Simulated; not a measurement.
Results of a calculation; reference values are marked as such.
Ionisation ladder of arsenic, from As XXIII to As XXXIII. Each ion is in the ground configuration listed by NIST, and IE = E(next ion) - E(this ion), with E = 0 for the bare nucleus. Level of theory: scalar-relativistic Kohn-Sham, r2SCAN, spin-polarised, spherical densities, finite nucleus; open shells are filled with parallel spins first; meta-GGA in the generalised Kohn-Sham scheme; Fermi nuclear charge, rms radius 4.0968 fm (a radial shooting solver on a logarithmic mesh with Libxc functionals).

species    configuration  E (hartree)  IE, Delta-SCF (eV)  -e(HOMO) (eV)     HOMO  <r> HOMO (bohr)  IE, NIST (eV)       kind  error (eV)
As XXIII        [Ne] 3s1  -1963.84598              956.64         940.15    3s up            0.494         956.79  semi-emp.        -0.1
As XXIV             [Ne]  -1928.69004              2374.6         2313.5       2p            0.173           2357  semi-emp.       +17.7
As XXV      [He] 2s2 2p5  -1841.42651              2497.2         2436.4  2p down            0.171           2486  semi-emp.       +11.2
As XXVI     [He] 2s2 2p4  -1749.65731              2617.1         2558.3  2p down            0.169           2626  semi-emp.        -8.9
As XXVII    [He] 2s2 2p3  -1653.48165              2800.5         2735.0    2p up            0.166           2766  semi-emp.       +34.5
As XXVIII   [He] 2s2 2p2  -1550.56388              2931.7         2866.7    2p up            0.164           2938  semi-emp.        -6.3
As XXIX     [He] 2s2 2p1  -1442.82543              3059.9         2997.0    2p up            0.162           3088  semi-emp.       -28.2
As XXX          [He] 2s2  -1330.37508              3281.3         3238.2       2s            0.187           3287  semi-emp.        -5.7
As XXXI         [He] 2s1  -1209.79040              3412.3         3368.8    2s up            0.185         3411.6     theory        +0.6
As XXXII            [He]  -1084.39152             14469.3        14282.8       1s           0.0451        14447.7     theory       +21.6
As XXXIII            1s1   -552.65407             15038.5        14848.8    1s up           0.0446        15028.9     theory        +9.6

Reference values: NIST Atomic Spectra Database (exp. = measured, semi-emp. = semi-empirical, theory = theoretical value adopted there). The ionisation energy per charge of the ion left behind rises most, in proportion, at As XXXII ([He]), from 110.07 to 452.17 eV. Against the entries that are not theoretical the mean signed error is +0.1 % and the largest +1.2 %. Open shells are spherical and high-spin; term and fine-structure splittings are not resolved.

Cost: 11 timed runs behind this took 0.02 to 0.08 s of wall time each (median 0.07 s), on one thread (processor not recorded).
